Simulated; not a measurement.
The numbers below are computed, except where a source is named.
All-electron atom: the nobelium ion No30+ in [Xe] 4f14 5d4. Level of theory: scalar-relativistic Kohn-Sham, LB94 model potential, spin-polarised, spherical densities, finite nucleus; open shells are filled with parallel spins first (spin-orbit coupling, left out, can overturn this in heavy ions); Fermi nuclear charge, rms radius 5.9 fm (estimated from 0.836 A^(1/3) + 0.57 fm) (a radial shooting solver on a logarithmic mesh with Libxc functionals).

Unscreened Slater integrals over Kohn-Sham orbitals (cm^-1). They are taken over the spin-up orbitals.

integral    value
F0(5d,5d)  313950
F2(5d,5d)  166520
F4(5d,5d)  115410
F0(5d,5p)  325900
F2(5d,5p)  172420
G1(5d,5p)  217460
G3(5d,5p)  138800
F0(5d,5s)  339460
G2(5d,5s)  155700
F0(5d,4f)  391140
F2(5d,4f)  118780
F4(5d,4f)   60332
G1(5d,4f)   33479
G3(5d,4f)   36322
G5(5d,4f)   30903
F0(5p,5p)  340060
F2(5p,5p)  182890
F0(5p,5s)  356320
G1(5p,5s)  232300
F0(5p,4f)  416060
F2(5p,4f)  136050
G2(5p,4f)   40195
G4(5p,4f)   38073
F0(5s,5s)  376650
F0(5s,4f)  451600
G3(5s,4f)   52304
F0(4f,4f)  689260
F2(4f,4f)  361470
F4(4f,4f)  234920
F6(4f,4f)  171550

Derived for the open shells (J is the average intra-shell exchange parameter used in DFT+U). 5d: Racah B = F2/49 - 5 F4/441 = 2090 cm^-1, C = 35 F4/441 = 9160 cm^-1, C/B = 4.38, F4/F2 = 0.693, J = (F2 + F4)/14 = 20140 cm^-1.

Run time: the calculation behind this needed 0.39 s on one thread (processor not recorded).
